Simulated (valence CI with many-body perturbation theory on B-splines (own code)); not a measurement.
# E1 line list for Pa76+

Computed by valence CI with perturbative core correlation (CI+MBPT): five valence electrons over a frozen Dirac-Fock core [Ne], radial functions for each j: 9 s, 9 p, 8 d, 6 f, 3 g, 1 h, with the one-electron correlation potential Σ1 (screened to all orders), the two-electron term Σ2, the three-electron term Σ3, Breit, model QED; selected single and double excitations, second order for the rest (own B-spline code, finite nucleus).

The last digits are not significant, and no measured levels were compared; by estimate large intervals hold to a few tenths of a per cent, small ones and those within an open d or f shell to about a per cent. Among the levels kept, up to 620 cm⁻¹ of a level comes from second order outside the variational space, and about a tenth of that is noise between levels of different J, which matters for small intervals.

Lines 201 to 245 of 245 in falling wavelength, among levels below 1880.3 eV, chosen from the strongest by gf and those to the six lowest levels. Wavelengths and rates use the calculated energies. Electric multipoles are in the length gauge, E1 and E2 with the static RPA response of the core. Weak lines are less certain than strong ones. Lines between different terms over intervals too small for the method are left out, as are lines whose strength nearly cancels. The highest levels of a list are the least certain.

Levels are named by their leading jj configuration (3d3/2^4 stands for four electrons in 3d with j = 3/2), which in mixed levels can hold well under half, so a name can repeat and another be missing. Letters in brackets count levels of one name in rising energy.

```csv
λ vac (nm),Upper,Lower,A (s⁻¹),S (a.u.) with core polarisation,S without
1.025,(3s 3p1/2^2 3p3/2^2) J=5/2,(3s^2 3p1/2^2 3p3/2) J=3/2,1.95e+12,6.22e-03,6.29e-03
1.024,(3s 3p1/2^2 3p3/2 3d3/2) J=1/2 [a],(3s^2 3p1/2^2 3d3/2) J=3/2,4.06e+10,4.31e-05,4.36e-05
1.018,(3s 3p1/2^2 3p3/2 3d5/2) J=7/2 [a],(3s^2 3p1/2^2 3d5/2) J=5/2,2.30e+11,9.57e-04,9.68e-04
1.014,(3s 3p1/2^2 3p3/2 3d5/2) J=3/2 [a],(3s^2 3p1/2^2 3d5/2) J=5/2,9.14e+11,1.88e-03,1.90e-03
1.002,(3s 3p1/2^2 3p3/2 3d5/2) J=7/2 [b],(3s^2 3p1/2^2 3d5/2) J=5/2,5.54e+12,2.21e-02,2.23e-02
0.9992,(3s 3p1/2^2 3p3/2 3d3/2) J=3/2 [b],(3s^2 3p1/2^2 3d3/2) J=3/2,2.99e+12,5.88e-03,5.95e-03
0.9987,(3s 3p1/2^2 3p3/2^2) J=3/2,(3s^2 3p1/2^2 3p3/2) J=3/2,3.18e+12,6.26e-03,6.33e-03
0.9927,(3s 3p1/2^2 3p3/2^2) J=1/2,(3s^2 3p1/2^2 3p3/2) J=3/2,3.32e+12,3.21e-03,3.25e-03
0.9926,(3s 3p1/2^2 3p3/2 3d3/2) J=5/2 [b],(3s^2 3p1/2^2 3d3/2) J=3/2,3.46e+12,1.00e-02,1.01e-02
0.9892,(3s 3p1/2^2 3p3/2 3d5/2) J=5/2 [b],(3s^2 3p1/2^2 3d5/2) J=5/2,1.42e+12,4.08e-03,4.12e-03
0.9857,(3s^2 3p1/2 3p3/2 3d3/2) J=5/2 [a],(3s^2 3p1/2^2 3p3/2) J=3/2,8.19e+08,2.32e-06,2.36e-06
0.9856,(3s 3p1/2^2 3p3/2 3d5/2) J=3/2 [b],(3s^2 3p1/2^2 3d5/2) J=5/2,3.81e+12,7.20e-03,7.28e-03
0.9848,(3s 3p1/2^2 3p3/2 3d3/2) J=1/2 [b],(3s^2 3p1/2^2 3d3/2) J=3/2,6.95e+12,6.55e-03,6.63e-03
0.9834,(3s^2 3p1/2 3d3/2 3d5/2) J=7/2 [a],(3s^2 3p1/2^2 3d5/2) J=5/2,4.02e+11,1.51e-03,1.53e-03
0.9815,(3s^2 3p1/2 3p3/2 3d3/2) J=1/2 [a],(3s^2 3p1/2^2 3p3/2) J=3/2,1.28e+10,1.20e-05,1.21e-05
0.9801,(3s^2 3p1/2 3p3/2 3d3/2) J=3/2 [a],(3s^2 3p1/2^2 3p3/2) J=3/2,2.00e+12,3.72e-03,3.77e-03
0.9786,(3s^2 3p1/2 3d3/2 3d5/2) J=5/2 [a],(3s^2 3p1/2^2 3d5/2) J=5/2,1.18e+12,3.28e-03,3.32e-03
0.9734,(3s^2 3p1/2 3d3/2 3d5/2) J=3/2 [a],(3s^2 3p1/2^2 3d5/2) J=5/2,1.97e+11,3.59e-04,3.63e-04
0.9666,(3s^2 3p1/2 3d3/2^2) J=5/2,(3s^2 3p1/2^2 3d3/2) J=3/2,1.80e+13,4.82e-02,4.88e-02
0.9433,(3s^2 3p1/2 3p3/2 3d3/2) J=5/2 [b],(3s^2 3p1/2^2 3p3/2) J=3/2,1.86e+13,4.61e-02,4.67e-02
0.9342,(3s^2 3p1/2 3d3/2 3d5/2) J=5/2 [b],(3s^2 3p1/2^2 3d5/2) J=5/2,3.17e+13,7.65e-02,7.74e-02
0.9320,(3s^2 3p1/2 3d3/2 3d5/2) J=7/2 [b],(3s^2 3p1/2^2 3d5/2) J=5/2,2.62e+13,8.38e-02,8.48e-02
0.9312,(3s^2 3p1/2 3p3/2 3d3/2) J=1/2 [b],(3s^2 3p1/2^2 3p3/2) J=3/2,2.69e+13,2.15e-02,2.17e-02
0.9284,(3s^2 3p1/2 3p3/2 3d3/2) J=3/2 [b],(3s^2 3p1/2^2 3p3/2) J=3/2,4.03e+13,6.36e-02,6.44e-02
0.9275,(3s^2 3p1/2 3d3/2^2) J=1/2,(3s^2 3p1/2^2 3d3/2) J=3/2,2.56e+13,2.02e-02,2.04e-02
0.9258,(3s^2 3p1/2 3d3/2 3d5/2) J=3/2 [b],(3s^2 3p1/2^2 3d5/2) J=5/2,3.20e+13,5.02e-02,5.08e-02
0.9232,(3s^2 3p1/2 3d3/2^2) J=3/2,(3s^2 3p1/2^2 3d3/2) J=3/2,4.04e+13,6.28e-02,6.36e-02
0.8619,(3s 3p1/2^2 3p3/2 3d5/2) J=5/2 [a],(3s^2 3p1/2^2 3d3/2) J=3/2,3.52e+08,6.67e-07,6.73e-07
0.8535,(3s 3p1/2^2 3p3/2 3d5/2) J=3/2 [a],(3s^2 3p1/2^2 3d3/2) J=3/2,3.01e+11,3.69e-04,3.73e-04
0.8366,(3s 3p1/2^2 3p3/2 3d5/2) J=1/2,(3s^2 3p1/2^2 3d3/2) J=3/2,2.23e+10,1.29e-05,1.31e-05
0.8360,(3s 3p1/2^2 3p3/2 3d5/2) J=5/2 [b],(3s^2 3p1/2^2 3d3/2) J=3/2,3.00e+08,5.19e-07,5.29e-07
0.8335,(3s^2 3p1/2 3p3/2 3d5/2) J=3/2 [a],(3s^2 3p1/2^2 3p3/2) J=3/2,9.42e+10,1.08e-04,1.09e-04
0.8334,(3s 3p1/2^2 3p3/2 3d5/2) J=3/2 [b],(3s^2 3p1/2^2 3d3/2) J=3/2,1.22e+10,1.39e-05,1.41e-05
0.8310,(3s^2 3p1/2 3p3/2 3d5/2) J=5/2 [a],(3s^2 3p1/2^2 3p3/2) J=3/2,2.35e+10,4.00e-05,4.05e-05
0.8284,(3s^2 3p1/2 3d3/2 3d5/2) J=5/2 [a],(3s^2 3p1/2^2 3d3/2) J=3/2,1.34e+09,2.25e-06,2.29e-06
0.8247,(3s^2 3p1/2 3d3/2 3d5/2) J=3/2 [a],(3s^2 3p1/2^2 3d3/2) J=3/2,6.56e+10,7.26e-05,7.35e-05
0.8224,(3s^2 3p1/2 3d3/2 3d5/2) J=1/2,(3s^2 3p1/2^2 3d3/2) J=3/2,1.29e+08,7.10e-08,7.15e-08
0.8192,(3s^2 3p1/2 3p3/2 3d5/2) J=5/2 [b],(3s^2 3p1/2^2 3p3/2) J=3/2,1.43e+09,2.32e-06,2.34e-06
0.8107,(3s^2 3p1/2 3p3/2 3d5/2) J=3/2 [b],(3s^2 3p1/2^2 3p3/2) J=3/2,8.01e+10,8.42e-05,8.52e-05
0.8086,(3s^2 3p1/2 3p3/2 3d5/2) J=1/2,(3s^2 3p1/2^2 3p3/2) J=3/2,1.60e+11,8.34e-05,8.44e-05
0.7964,(3s^2 3p1/2 3d3/2 3d5/2) J=5/2 [b],(3s^2 3p1/2^2 3d3/2) J=3/2,4.00e+09,5.98e-06,6.04e-06
0.7903,(3s^2 3p1/2 3d3/2 3d5/2) J=3/2 [b],(3s^2 3p1/2^2 3d3/2) J=3/2,2.98e+10,2.90e-05,2.94e-05
0.6828,(3s 3p1/2^2 3d3/2^2) J=3/2,(3s^2 3p1/2^2 3p3/2) J=3/2,4.27e+06,2.69e-09,2.85e-09
0.6777,(3s 3p1/2^2 3d3/2^2) J=5/2,(3s^2 3p1/2^2 3p3/2) J=3/2,1.23e+10,1.14e-05,1.15e-05
0.6675,(3s 3p1/2^2 3d3/2^2) J=1/2,(3s^2 3p1/2^2 3p3/2) J=3/2,7.07e+06,2.08e-09,1.80e-09
```

The calculation behind this needed 2.9 min of wall time on one thread of Arm Neoverse V1. The host was shared with other jobs, which can slow a run.
